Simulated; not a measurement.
Results of a calculation; reference values are marked as such.
Species: Tb IV. Configuration: [Xe] 4f8 (the NIST ground configuration).

Code: a radial shooting solver on a logarithmic mesh with Libxc functionals. Model: Dirac Kohn-Sham, BLYP, spin-unpolarised, spherical densities, finite nucleus; open shells are shared between the two j in proportion to 2j + 1; Fermi nuclear charge, rms radius 5.06 fm.

Energy parts (hartree):
part                       energy
total                 -11717.2037
kinetic                12813.4329
electron-nucleus      -28770.2400
Hartree                 4496.6624
exchange-correlation    -257.0590

Orbitals (lengths in bohr, moments of r in powers of bohr; r(max) is where P^2 peaks):
[
 {"orbital": "1s1/2", "occ.": "2", "eigenvalue (hartree)": "-1904.836", "<r^2>": "0.0006316", "r(max)": "0.01364", "<r^4>": "1.063e-06", "<1/r>": "73.09", "small-component weight": "5.88e-02"},
 {"orbital": "2s1/2", "occ.": "2", "eigenvalue (hartree)": "-316.5980", "<r^2>": "0.009829", "r(max)": "0.07767", "<r^4>": "0.0001675", "<1/r>": "17.47", "small-component weight": "1.30e-02"},
 {"orbital": "2p1/2", "occ.": "2", "eigenvalue (hartree)": "-300.9608", "<r^2>": "0.007123", "r(max)": "0.05858", "<r^4>": "0.0001033", "<1/r>": "17.45", "small-component weight": "1.31e-02"},
 {"orbital": "2p3/2", "occ.": "4", "eigenvalue (hartree)": "-273.5164", "<r^2>": "0.008354", "r(max)": "0.06451", "<r^4>": "0.0001370", "<1/r>": "15.35", "small-component weight": "1.21e-02"},
 {"orbital": "3s1/2", "occ.": "2", "eigenvalue (hartree)": "-71.15276", "<r^2>": "0.06540", "r(max)": "0.2200", "<r^4>": "0.006470", "<1/r>": "6.376", "small-component weight": "4.14e-03"},
 {"orbital": "3p1/2", "occ.": "2", "eigenvalue (hartree)": "-64.34610", "<r^2>": "0.06081", "r(max)": "0.2073", "<r^4>": "0.005861", "<1/r>": "6.292", "small-component weight": "4.08e-03"},
 {"orbital": "3p3/2", "occ.": "4", "eigenvalue (hartree)": "-58.68204", "<r^2>": "0.06782", "r(max)": "0.2198", "<r^4>": "0.007235", "<1/r>": "5.759", "small-component weight": "3.81e-03"},
 {"orbital": "3d3/2", "occ.": "4", "eigenvalue (hartree)": "-46.94038", "<r^2>": "0.05395", "r(max)": "0.1743", "<r^4>": "0.005198", "<1/r>": "5.639", "small-component weight": "3.69e-03"},
 {"orbital": "3d5/2", "occ.": "6", "eigenvalue (hartree)": "-45.70466", "<r^2>": "0.05590", "r(max)": "0.1778", "<r^4>": "0.005547", "<1/r>": "5.507", "small-component weight": "3.61e-03"},
 {"orbital": "4s1/2", "occ.": "2", "eigenvalue (hartree)": "-15.03793", "<r^2>": "0.3304", "r(max)": "0.5048", "<r^4>": "0.1589", "<1/r>": "2.668", "small-component weight": "1.32e-03"},
 {"orbital": "4p1/2", "occ.": "2", "eigenvalue (hartree)": "-12.36918", "<r^2>": "0.3469", "r(max)": "0.5085", "<r^4>": "0.1801", "<1/r>": "2.561", "small-component weight": "1.25e-03"},
 {"orbital": "4p3/2", "occ.": "4", "eigenvalue (hartree)": "-11.10243", "<r^2>": "0.3854", "r(max)": "0.5350", "<r^4>": "0.2223", "<1/r>": "2.379", "small-component weight": "1.15e-03"},
 {"orbital": "4d3/2", "occ.": "4", "eigenvalue (hartree)": "-6.70298", "<r^2>": "0.4398", "r(max)": "0.5412", "<r^4>": "0.3149", "<1/r>": "2.161", "small-component weight": "9.77e-04"},
 {"orbital": "4d5/2", "occ.": "6", "eigenvalue (hartree)": "-6.47339", "<r^2>": "0.4549", "r(max)": "0.5498", "<r^4>": "0.3372", "<1/r>": "2.116", "small-component weight": "9.50e-04"},
 {"orbital": "5s1/2", "occ.": "2", "eigenvalue (hartree)": "-2.79973", "<r^2>": "1.895", "r(max)": "1.170", "<r^4>": "5.286", "<1/r>": "1.028", "small-component weight": "2.85e-04"},
 {"orbital": "5p1/2", "occ.": "2", "eigenvalue (hartree)": "-2.05593", "<r^2>": "2.362", "r(max)": "1.270", "<r^4>": "8.489", "<1/r>": "0.9129", "small-component weight": "2.30e-04"},
 {"orbital": "5p3/2", "occ.": "4", "eigenvalue (hartree)": "-1.87809", "<r^2>": "2.661", "r(max)": "1.346", "<r^4>": "10.78", "<1/r>": "0.8507", "small-component weight": "2.05e-04"},
 {"orbital": "4f5/2", "occ.": "3.42857", "eigenvalue (hartree)": "-1.26718", "<r^2>": "0.8762", "r(max)": "0.5471", "<r^4>": "2.015", "<1/r>": "1.587", "small-component weight": "5.74e-04"},
 {"orbital": "4f7/2", "occ.": "4.57143", "eigenvalue (hartree)": "-1.23587", "<r^2>": "0.9026", "r(max)": "0.5520", "<r^4>": "2.152", "<1/r>": "1.567", "small-component weight": "5.63e-04"},
 {"orbital": "5d3/2", "occ.": "0", "eigenvalue (hartree)": "-0.92068", "<r^2>": "5.286", "r(max)": "1.769", "<r^4>": "45.71", "<1/r>": "0.5959", "small-component weight": "1.03e-04"},
 {"orbital": "5d5/2", "occ.": "0", "eigenvalue (hartree)": "-0.90415", "<r^2>": "5.472", "r(max)": "1.804", "<r^4>": "48.82", "<1/r>": "0.5842", "small-component weight": "9.93e-05"},
 {"orbital": "6s1/2", "occ.": "0", "eigenvalue (hartree)": "-0.85174", "<r^2>": "10.52", "r(max)": "2.859", "<r^4>": "155.1", "<1/r>": "0.4157", "small-component weight": "5.96e-05"},
 {"orbital": "6p1/2", "occ.": "0", "eigenvalue (hartree)": "-0.67275", "<r^2>": "13.75", "r(max)": "3.266", "<r^4>": "267.3", "<1/r>": "0.3647", "small-component weight": "4.84e-05"},
 {"orbital": "6p3/2", "occ.": "0", "eigenvalue (hartree)": "-0.64109", "<r^2>": "14.94", "r(max)": "3.413", "<r^4>": "314.8", "<1/r>": "0.3500", "small-component weight": "4.59e-05"}
]

The highest occupied level is 4f7/2 at -33.630 eV. The density falls to 0.001 e/bohr^3 at r = 3.23 bohr. For comparison, the ionisation energy in NIST's Atomic Spectra Database is 39.33 eV (semi-empirical). In exact Kohn-Sham theory the highest level is minus the ionisation energy, but local and semilocal functionals leave it too shallow, through self-interaction and a potential that decays too fast; potentials with the right tail come closer. Summed over all electrons, <r^2> = 34.82 bohr^2, which gives a Langevin (diamagnetic) susceptibility term of -27.6 x 10^-6 cm^3/mol. The electron density at the nucleus is 6.87e+05 e/bohr^3.

Beside tabulated values, note that spin-unpolarised runs miss the spin-polarisation part of the exchange energy of open shells.

The calculation behind this needed 0.17 s of wall time on one thread (processor not recorded).
